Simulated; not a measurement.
Two isomers of C2H6BFSi: A = `B[Si@@H]1C[C@H]1F`, B = `B[SiH](F)C=C`.

Computed with an electronic-structure code on PBE0-D4/def2-TZVP structures; ΔE is electronic, products minus reactants. CBS: MP2 limit from def2 TZ/QZ plus the TZ coupled-cluster correction, frozen cores. DFT in def2-TZVPP. B3LYP here is the variant with VWN-RPA as its local correlation; programs differ in this. Each species was taken in one conformer, which may not be the lowest.

**Question.** Which isomer does CCSD(T)/CBS put lower? Give the gap. (Best estimate.)

**Answer.** The calculation gave: B, by 248.8 kJ/mol.

**Question.** Give E(B) − E(A) in kJ/mol with ωB97M-V, B2PLYP, B3LYP-D4, r2SCAN-D4, CCSD(T)/def2-TZVPP, PBE-D4, B3LYP. (Best estimate.)

**Answer.** The program gave: ωB97M-V -235.0, B2PLYP -245.0, B3LYP-D4 -239.8, r2SCAN-D4 -216.0, CCSD(T)/def2-TZVPP -245.1, PBE-D4 -195.1, B3LYP -239.2. None reverses the order clearly.

Largest T1 diagnostic: 0.017.

In def2-TZVPP, CCSD(T) changes the Hartree–Fock value by +52.3 kJ/mol (the triples alone add +8.9 kJ/mol) and MP2 changes it by +51.1 kJ/mol. From PBE to PBE0 (25 % exact exchange), in def2-TZVPP and without D4, E(B) − E(A) moves by −16.1 kJ/mol.

Wall times of runs on species here (11 atoms): PBE-D4/def2-TZVPP single point (2 runs), 2.6 s each; B3LYP-D4/def2-TZVPP single point (2 runs), 4.5 to 4.7 s each; wB97M-V/def2-TZVPP single point (2 runs), 11 to 12 s each; CCSD(T)/def2-TZVPP single point (2 runs), 2.3 min each. They ran on 4 threads of Arm Neoverse V1. The hosts were shared, and the program was a development build.
